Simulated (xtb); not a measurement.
ClSn, charge +1, singlet, from a rough starting geometry (GFN-xTB shapes and energies of metal compounds can be far from the true ones).

Here is a job for xtb.
```
$ xtb mol.xyz --gfn 2 --chrg 1 --opt vtight --json

# file mol.xyz
2

Sn    -0.71777471    -0.73606808    -0.65830940
Cl     0.67780007     0.70561483     0.62851883
```

**Question.** What does this run give for the total energy at the end of the optimisation, HOMO-LUMO gap?

**Answer.** 
| Quantity | Result |
|---|---|
| total energy at the end of the optimisation | -6.286832 Ha |
| HOMO-LUMO gap | 4.64 eV |
